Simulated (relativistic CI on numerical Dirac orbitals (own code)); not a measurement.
**One change at a time: Md³²⁺**

Base calculation: Dirac-Coulomb-Breit CI, orbitals from a KLI potential per configuration, model QED, unscaled Slater integrals.

CI space (outside the closed core [Kr] 4d10 4f14): 5s²5p⁶5d, 5s²5p⁶5f, 5s²5p⁵5d², 5s²5p⁶5g, 5s²5p⁶6s, 5s5p⁶5d², 5s²5p⁵5d5f, 5s²5p⁶6p, 5s²5p⁵5d5g, 5s5p⁶5d5f, 5s²5p⁶6d, 5s²5p⁵5d6s, 5p⁶5d³, 5p⁵5d⁴, 5p⁵5d³5f. Double excitations out of closed p, d and f shells are left out; levels of such configurations are missing from the list, as are those of other unlisted configurations, and high levels can miss mixing partners. These lack a partner that the ground configuration has and come out too high: 5s²5p⁵5d5g, 5s²5p⁵5d6s.

Variants: (1) Breit term removed. Shifts of the energy above 5s²5p⁶5d ²D3/2, in cm⁻¹, for the lowest level and the first level of each name with at least 55 % of one term (blank where a level changes its place among those of its configuration and J or its character, or is not in the variant):

```tsv
Level	Base	Δ(1)
5s²5p⁶5d ²D3/2	0	0
5s²5p⁶5d ²D5/2	173086	+2820
5s²5p⁵5d² ⁴D°1/2	1028890	+2762
5s²5p⁵5d² ⁴G°9/2	1198181	+5642
5s²5p⁵5d² ²H°11/2	1223319	+5917
5s²5p⁵5d² ²G°9/2	1271376	+5667
5s²5p⁵5d² ²F°5/2	1317532	+5425
5s²5p⁵5d² ⁴G°11/2	1371193	+8475
5s²5p⁵5d² ²P°1/2	1388017	+5550
5s²5p⁶5f ²F°5/2	1585737	+6385
5s²5p⁶5f ²F°7/2	1604830	+7072
5s²5p⁶6s ²S1/2	1824989	+1024
5s²5p⁶6p ²P°1/2	2146017	+1619
5s²5p⁵5d5f ⁴G5/2	2470782	+7746
```

At this charge energies of transitions that change n are usually good to better than 1 %, and those within a shell (Δn = 0) to a few per cent.

Ionisation energy from the two ground configurations alone: base 994.058 eV; Breit term removed 994.856 eV. The NIST ASD value (theoretical) is 994 eV.

LS names give the leading component of a level, which can be under half, so a name can repeat, a term be missing and a line seem to break the LS rules.

Of two timed runs behind this, the shorter needed 2.6 s of wall time and the longer 3 s, on one thread of Arm Neoverse N1. The hosts were shared with other jobs.
